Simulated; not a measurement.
All-electron atom: Eu+ in [Kr] 4d10 4f7 5s2 5p5 6s2 (not the ground configuration).

All-electron calculation, Dirac Kohn-Sham, HCTH/407, spin-unpolarised, spherical densities, finite nucleus; open shells fill j = l - 1/2 first; Fermi nuclear charge, rms radius 5.1115 fm. Program: a radial shooting solver on a logarithmic mesh with Libxc functionals.

Energy parts (Ry):
| part | energy |
|---|---|
| total | -21713.8798 |
| kinetic | 23603.9634 |
| electron-nucleus | -53231.4056 |
| Hartree | 8412.8026 |
| exchange-correlation | -499.2402 |

Orbitals (lengths in bohr, moments of r in powers of bohr):
\begin{tabular}{lrrr}
orbital & occ. & eigenvalue (Ry) & <r^4> \\ \hline
1s1/2 & 2 & -3550.871 & 1.227e-06 \\
2s1/2 & 2 & -584.1267 & 0.0001954 \\
2p1/2 & 2 & -554.4865 & 0.0001211 \\
2p3/2 & 4 & -506.8583 & 0.0001576 \\
3s1/2 & 2 & -129.2434 & 0.007636 \\
3p1/2 & 2 & -116.4022 & 0.006957 \\
3p3/2 & 4 & -106.6787 & 0.008474 \\
3d3/2 & 4 & -84.41033 & 0.006168 \\
3d5/2 & 6 & -82.28905 & 0.006557 \\
4s1/2 & 2 & -26.32850 & 0.1905 \\
4p1/2 & 2 & -21.35750 & 0.2179 \\
4p3/2 & 4 & -19.21163 & 0.2654 \\
4d3/2 & 4 & -11.01182 & 0.3868 \\
4d5/2 & 6 & -10.62603 & 0.4124 \\
5s1/2 & 2 & -4.09671 & 6.477 \\
5p1/2 & 2 & -2.73610 & 10.71 \\
5p3/2 & 3 & -2.44016 & 13.51 \\
4f5/2 & 6 & -1.07240 & 3.605 \\
4f7/2 & 1 & -1.02522 & 3.903 \\
6s1/2 & 2 & -0.73321 & 333.3 \\
5d3/2 & 0 & -0.73145 & 94.45 \\
5d5/2 & 0 & -0.70773 & 103.5 \\
6p1/2 & 0 & -0.48979 & 740.3 \\
6p3/2 & 0 & -0.46035 & 877.5 \\
\end{tabular}

The highest occupied level is 6s1/2 at -9.976 eV. The density falls to 0.001 e/bohr^3 at r = 4.90 bohr.

The run behind this needed 0.2 s of wall time on one thread (processor not recorded).
